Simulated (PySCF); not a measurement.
**Finite-field polarisability of Cu⁻ (copper, charge -1)**

[Ar] 3d10 4s2, closed-shell 1S. All numbers are calculated (PySCF 2.14, a scalar-relativistic core potential, in aug-cc-pVDZ-PP with ECP10MDF (5s5p4d2f, 54 functions)). Frozen: 3s2 3p6. Energy changes in a uniform field (μhartree):

```tsv
axis	F (au)	HF	MP2	CCSD	CCSD(T)
x	0.00075	-101.231	-52.278	-67.042	-60.214
x	0.0015	-404.396	-209.279	-268.206	-241.018
```

Derive α along x at CCSD(T) from the two fields.

With ΔE = −αF²/2 − γF⁴/24, α = −(16 ΔE(F) − ΔE(2F))/(6F²) = 214.0 bohr³.

And the mean polarisability at each level?

HF 360.1, MP2 185.8, CCSD 238.4, CCSD(T) 214.0 bohr³.

The polarisability of an anion needs two sets of diffuse s and p functions; this basis lacks them, so these values show the method and not the converged property.

A double-zeta set is small for polarisabilities.
